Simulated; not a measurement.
Species: Rg. Configuration: [Rn] 5f14 6d10 7s1 (a chosen configuration; the ground configuration is not known). Method: scalar-relativistic Kohn-Sham, LDA (Slater exchange, VWN5 correlation), spin-polarised, spherical densities, finite nucleus; open shells are filled with parallel spins first (spin-orbit coupling, left out, can overturn this in heavy ions); Fermi nuclear charge, rms radius 6.05 fm (estimated from 0.836 A^(1/3) + 0.57 fm); hard spherical wall at 15 bohr; computed with a radial shooting solver on a logarithmic mesh with Libxc functionals.

Normalised radial functions P(r) = r R(r), r in bohr:

| r | 5f down | 6p down | 6d up |
|---|---|---|---|
| 0.0008797 | 0.0000 | 0.0048 | 0.0000 |
| 0.001221 | 0.0000 | 0.0079 | 0.0000 |
| 0.001695 | 0.0000 | 0.0129 | 0.0001 |
| 0.002372 | 0.0000 | 0.0212 | 0.0002 |
| 0.003293 | 0.0000 | 0.0340 | 0.0005 |
| 0.004571 | 0.0000 | 0.0539 | 0.0012 |
| 0.006346 | 0.0001 | 0.0831 | 0.0028 |
| 0.00888 | 0.0004 | 0.1243 | 0.0065 |
| 0.01233 | 0.0012 | 0.1729 | 0.0141 |
| 0.01711 | 0.0036 | 0.2176 | 0.0296 |
| 0.02395 | 0.0109 | 0.2298 | 0.0591 |
| 0.03324 | 0.0308 | 0.1654 | 0.1054 |
| 0.04615 | 0.0799 | -0.0031 | 0.1630 |
| 0.06457 | 0.1899 | -0.2273 | 0.2000 |
| 0.08964 | 0.3804 | -0.3056 | 0.1507 |
| 0.1244 | 0.6205 | -0.0553 | -0.0250 |
| 0.1727 | 0.7457 | 0.3518 | -0.2321 |
| 0.2417 | 0.4815 | 0.3195 | -0.2192 |
| 0.3356 | -0.2393 | -0.3002 | 0.1123 |
| 0.4658 | -1.0268 | -0.5902 | 0.3942 |
| 0.6518 | -1.3019 | 0.1260 | 0.1675 |
| 0.9049 | -0.9748 | 0.9679 | -0.4008 |
| 1.256 | -0.4798 | 1.0275 | -0.7836 |
| 1.758 | -0.1506 | 0.5424 | -0.7641 |
| 2.44 | -0.0304 | 0.1628 | -0.5201 |
| 3.387 | -0.0034 | 0.0261 | -0.2677 |
| 4.702 | -0.0002 | 0.0019 | -0.1016 |
| 6.58 | 0.0000 | 0.0000 | -0.0250 |
| 9.134 | 0.0000 | 0.0000 | -0.0037 |
| 12.68 | 0.0000 | 0.0000 | -0.0003 |

5f down: eigenvalue -63.274 eV, 1 radial node at r = 0.305 bohr, <r> = 0.730 bohr, 90 % of the charge inside 1.10 bohr. 6p down: eigenvalue -56.401 eV, 4 radial nodes at r = 0.0459, 0.130, 0.291, 0.625 bohr, <r> = 1.20 bohr, 90 % of the charge inside 1.71 bohr. 6d up: eigenvalue -6.767 eV, 3 radial nodes at r = 0.120, 0.306, 0.723 bohr, <r> = 1.86 bohr, 90 % of the charge inside 2.90 bohr.

The calculation behind this took 0.39 s on one thread (processor not recorded).
